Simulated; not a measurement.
`B[Si](B)(C)[SiH3]` + `F[SiH](Cl)O[SiH3]` → `B[SiH](C)[SiH3]` + `B[Si](F)(Cl)O[SiH3]`  (redistribution)

Isolated molecules relaxed with PBE0-D4/def2-TZVP; ΔE leaves out vibrations. CCSD(T)/CBS adds triple-zeta CCSD(T) − MP2 to the extrapolated MP2 energy (def2 sets, frozen cores). DFT in def2-TZVPP. B3LYP here is the variant with VWN-RPA as its local correlation; programs differ in this. One conformer a species, not always the lowest. Close contacts that the SMILES don't draw, and that count in the energies: H···B 1.31 Å in `B[Si](B)(C)[SiH3]`.

```csv
level,ΔE (kcal/mol)
B3LYP-D4,7.0
B2PLYP,8.0
B3LYP,5.5
CCSD/CBS(def2),5.4
```

(1) What does CCSD(T)/CBS give? (An estimate is asked.)

Largest T1 diagnostic among the species: 0.013.

## Answers

(1) The calculation gave: +10.7 kcal/mol. The listed levels differ from it by -3.7, -2.7, -5.2, -5.3 kcal/mol.

The D4 term adds +1.5 kcal/mol with B3LYP and +0.7 kcal/mol with PBE0; it sums over pairs of atoms, weighted by their polarisabilities, and B3LYP, whose exchange is more repulsive, gets the larger term. From PBE to PBE0 (25 % exact exchange), in def2-TZVPP and without D4, ΔE moves by −4.4 kcal/mol.

CCSD(T)/CBS has its own doubt, a few kJ/mol and more with outer-core shells, so smaller differences from it don't rank the levels.

Wall-clock times of runs on species here (9 to 15 atoms): PBE0-D4/def2-TZVPP single point (4 runs), 2.8 to 5.5 s each; CCSD(T)/def2-TZVPP single point (4 runs), 1.9 to 16 min each. They ran on 4 threads of various AMD EPYC and Arm Neoverse processors. The hosts were shared with other jobs. The program was a development build.
